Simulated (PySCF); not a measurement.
Computed shifts of a molecule C6H6O, B3LYP/pcSseg-1 run with PySCF, GIAO, gas phase, equivalent atoms averaged, in ppm (number of nuclei): ¹³C: 154.2 (1), 139.2 (1), 91.7 (1), 83.6 (1), 77.7 (1), 14.8 (1). ¹H: 5.09 (2), 3.58 (1), 2.31 (3). References: ¹³C against TMS (σ = 181.3 ppm); ¹⁷O against H2O (σ = 333.8 ppm); ¹H against TMS (σ = 31.68 ppm), references at their B3LYP-D3(BJ)/def2-TZVP geometries, non-relativistic. Coordinates come from a r2SCAN-D4/def2-SVP optimisation. Other conformers were not sampled.

Which structure fits?
A) C#CC1=COCC1
B) C#CC(C#C)OC
C) C#CC1=C(C)CO1
D) C#CCC1=CCO1

C, C#CC1=C(C)CO1
